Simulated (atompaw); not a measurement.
## Pseudopotential generation for Ge: PAW (atompaw), PBEsol, scalar-relativistic.

atompaw 4.2.0.5 input, output lines left out:

```
Ge 32
GGA-PBESOL scalarrelativistic loggrid 1500 logderivrange -6 5 276
4 4 3 0 0 0
4 1 0
0 0 0
c
c
c
v
c
c
v
v
2
1.85 1.60 1.70 1.45
y
-0.2
n
y
1.2
n
y
-0.05
n
custom rrkj gramschmidtortho sinc
3 0 ultrasoft
1.85
1.50
1.85
1.85
1.00
1.00
```

All-electron outer shells of the reference configuration (PBEsol, scalar-relativistic, ld1.x):

```csv
shell,level (eV),outermost node (bohr),outermost maximum (bohr)
3p,-135.41,0.23,0.54
3d,-49.23,–,0.50
4s,-29.28,0.77,1.66
4p,-19.80,0.81,1.96
```

(1) Estimate the cutoffs (Ry, on a coarse ladder) from which the occupation-weighted sum of valence levels, in a spherical-Bessel basis at the reference potential, stays within 10 and 1 mRy of its value at 400 Ry.

(2) Does the potential have ghost states?

(3) Is the overlap operator S = 1 + Σ q|β⟩⟨β| positive definite (Bessel basis up to 400 Ry)?

(4) Which valence shell sets the plane-wave cutoff?

Results:

(1) 160 Ry and 260 Ry.

(2) No extra level below or beside the all-electron valence levels (s, p, d, f tested).

(3) Yes: its lowest eigenvalue is 0.20 (s channel).

(4) 3d: its level needs 160 Ry to come within 1 mRy, against 10 Ry for 4s.

Run time: the atompaw run behind this needed 2.1 s of wall time on one thread (processor not recorded).
